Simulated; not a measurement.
A geometry optimisation was started from the structure below. BCl2, start shape: bent 120.

```xyz
3

B      0.0000     0.0000    -0.5996
Cl     1.5577     0.0000     0.2998
Cl    -1.5577     0.0000     0.2998
```
Charge 0, spin multiplicity 2.

Calculation: PBE/def2-TZVP, unrestricted.

After 6 energy evaluations the energy has fallen by 2.51 kcal/mol and the intended bonds are there, in a shape that is bent, 126°. The end point (C2v): minimum.

Final distances B1–Cl2 1.730 Å, B1–Cl3 1.730 Å; angles at B1 126°.

At the end point <S²> = 0.75. Bonds are judged by distance (1.2 times the sum of covalent radii, 1.32 for bridging hydrogen, 1.5 where pieces are held stiffly; atoms across a flat four-ring of two O, N, S or halogen bridges, and doubly bridged s-block atoms, are not joined).
